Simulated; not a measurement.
The input:
Input:
```yaml
crystal:
  periodic: [false, false, false]
  atoms:
    - {symbol: F, position_ang: [-1.54953216, -1.21596691, -0.10577317]}
    - {symbol: B, position_ang: [-0.78082881, -0.04272395, -0.04158793]}
    - {symbol: F, position_ang: [-1.67506405, 1.03952941, -0.06597291]}
    - {symbol: B, position_ang: [0.78082881, 0.04272395, 0.04158793]}
    - {symbol: F, position_ang: [1.67506405, -1.03952941, 0.06597291]}
    - {symbol: F, position_ang: [1.54953216, 1.21596691, 0.10577317]}
basis:
  gaussian:
    orbitals: STO-3G
hamiltonian:
  xc: hf
total_charge: -1
magnetization: {spin_polarized: true, initial_magnetization: 1}
```

Question: What number of basis functions does HF/STO-3G run with an electronic-structure code give?

Answer: 30

Question: Give the total energy at the level HF/STO-3G.

Answer: -440.9276 Eh

Question: Estimate the <S^2> that HF/STO-3G returns for this input.

Answer: 0.752

A gas-phase anion may not be bound at this level; its values then depend on the basis.
